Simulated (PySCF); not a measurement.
norbornadiene (C$_{7}$H$_{8}$), singlet, geometry from GFN2-xTB. Base run: CAMB3LYP/STO-3G run with PySCF.

Here is a job for PySCF.
```python
from pyscf import gto, scf, dft

mol = gto.M(
    atom='''
C     1.26683248   -0.42587208    0.62680556
C     0.89168852    0.82650885    0.83719261
C    -0.27704302    1.10829002   -0.09587700
C    -1.40792330    0.21291814    0.38927447
C    -1.03277934   -1.03946279    0.17888741
C     0.35271100   -0.99408137   -0.44905367
C     0.18130047    0.27364395   -1.30565395
H     2.03257531   -0.99489330    1.11860469
H     1.27385789    1.53800964    1.54410621
H    -0.52455777    2.15356942   -0.25703564
H    -2.30550390    0.58295143    0.84691851
H    -1.54678647   -1.94995151    0.42141699
H     0.69056719   -1.90300486   -0.93849820
H    -0.58178580    0.17473263   -2.07752916
H     1.11291274    0.62691820   -1.74743596
''',
    basis='sto-3g',
    verbose=4,
)

mf = dft.RKS(mol)
mf.xc = 'camb3lyp'
mf.kernel()
```

The base run was repeated with changes; each row names its change, and settings that it needs were set with it.

```
change                                      E (Eh)  HOMO (eV)  HOMO-LUMO gap (eV)  dipole (D)  core-seconds (rough)                outcome
--------------------------------------  ----------  ---------  ------------------  ----------  --------------------  ---------------------
base                                    -268.02053      -6.06               10.42        0.14                    10              converged
functional = revpbe                            [?]        [?]                 [?]         [?]                     8              converged
functional = b3lyp5                     -268.00320      -4.37                7.19        0.14                     7              converged
functional = pbe0; dispersion = d3zero  -267.91581      -4.69                7.74        0.15                     8              converged
functional = mn15                       -266.59795      -5.52                9.14        0.14                    10              converged
functional = pbe                               [?]        [?]                 [?]         [?]                     7              converged
functional = mn12l                      -267.15761      -3.59                6.15        0.13                    10              converged
functional = b97m_v                              -          -                   -           -                     -  cut at the time limit
functional = hse06                      -267.93241      -4.28                6.93        0.15                    20              converged
functional = b3lyp; dispersion = d3bjm         [?]      -4.47                7.19        0.14                     8              converged
functional = b3lyp                      -268.18717      -4.47                7.19        0.14                     7              converged
functional = pbe0                       -267.91040      -4.69                7.74        0.15                     7              converged
functional = lda,vwn                    -265.68385      -3.38                5.21        0.20                     5              converged
```

Task: What belongs in the gaps?

Result: 
- functional = revpbe, E (Eh): -268.14252
- functional = revpbe, HOMO (eV): -3.47
- functional = revpbe, HOMO-LUMO gap (eV): 5.29
- functional = revpbe, dipole (D): 0.17
- functional = pbe, E (Eh): -267.84036
- functional = pbe, HOMO (eV): -3.46
- functional = pbe, HOMO-LUMO gap (eV): 5.27
- functional = pbe, dipole (D): 0.18
- functional = b3lyp; dispersion = d3bjm, E (Eh): -268.22001

Totals shift with the method and basis; they matter in differences.
